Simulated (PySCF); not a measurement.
Species: C4H9NO2.
Cartesian coordinates in Å at the GFN2-xTB level; atoms count from 1:
```
atom  x, y, z in Å
C1    -1.6794    0.5255    0.5851
C2    -0.8388   -0.7377    0.4345
C3     0.0653   -0.7210   -0.7998
C4     1.0607    0.4401   -0.8055
N5     1.9374    0.3525    0.3765
O6     1.9125    1.2739    1.1560
O7     2.6200   -0.6365    0.4847
H8    -2.2149    0.7424   -0.3369
H9    -1.0639    1.3828    0.8453
H10   -2.4085    0.3917    1.3797
H11   -0.2329   -0.8788    1.3320
H12   -1.5016   -1.6014    0.3515
H13    0.6272   -1.6560   -0.8444
H14   -0.5458   -0.6472   -1.7009
H15    0.5586    1.4072   -0.7778
H16    1.6966    0.3717   -1.6914
```

Structure optimised with GFN2-xTB, isolated species.

Take the most abundant isotopes and a rigid rotor. The values belong to one conformer with, in the numbering `[CH3:1][CH2:2][CH2:3][CH2:4][N+:5](=[O:6])[O-:7]`, C1–C2–C3–C4 60°, C2–C3–C4–N5 60°, C3–C4–N5–O6 -119°.

What are A, B and C (MHz)?

Ia = 115.78, Ib = 276.64, Ic = 317.41 u·Å²; 505379 MHz·u·Å²/I gives A = 4365, B = 1827, C = 1592 MHz.

Classify the top.

An asymmetric top: κ = (2 × 1827 − 4365 − 1592)/(4365 − 1592) = -0.83.

Is it planar, by Δ = Ic − Ia − Ib?

Not planar: Δ = Ic − Ia − Ib = -75.02 u·Å². For a rigid frame Δ = −2 Σ m c², so Σ m c² = 37.51 u·Å² lies off the ab plane: 11.42 from hydrogen and 26.09 from heavier atoms. The atom farthest from that plane is 1.65 Å away.

Give the other two planar moments, Paa and Pbb, and the rms extents of the mass along the axes.

Paa = Σ m a² = (Ib + Ic − Ia)/2 = 239.13 and Pbb = Σ m b² = (Ia + Ic − Ib)/2 = 78.27 u·Å². With the mass M = 103.06 u, the rms extents √(P/M) along a, b and c are 1.52, 0.87, 0.60 Å.

Where do the levels up to J = 4 lie, in MHz?

Above 0(0,0):
J = 1: 1(0,1) 3419, 1(1,1) 5957, 1(1,0) 6192
J = 2: 2(0,2) 10242, 2(1,2) 12561, 2(1,1) 13264, 2(2,1) 20879, 2(2,0) 20894
J = 3: 3(0,3) 20437, 3(1,3) 22456, 3(1,2) 23863, 3(2,2) 31136, 3(2,1) 31213, 3(3,1) 44422, 3(3,0) 44423
J = 4: 4(0,4) 33962, 4(1,4) 35634, 4(1,3) 37976, 4(2,3) 44800, 4(2,2) 45028, 4(3,2) 58128, 4(3,1) 58132, 4(4,1) 76689, 4(4,0) 76689
Those of J = 1 are B + C, A + C and A + B.

Estimate the classical rotational partition function at 25 K, 50 K and 200 K.

Point group C1, symmetry number σ = 1; q = (√π/σ)·√((kT/h)³/(ABC)), k/h = 20836.6 MHz/K: 5910 at 25 K, 16700 at 50 K, 134000 at 200 K.

GFN2-xTB frequencies: not computed here. Zero-point vibration and centrifugal distortion are left out.

Timing: the B3LYP/pcJ-1 indirect spin-spin coupling run behind this (16 atoms in its input) took 43 s on one thread (processor not recorded).
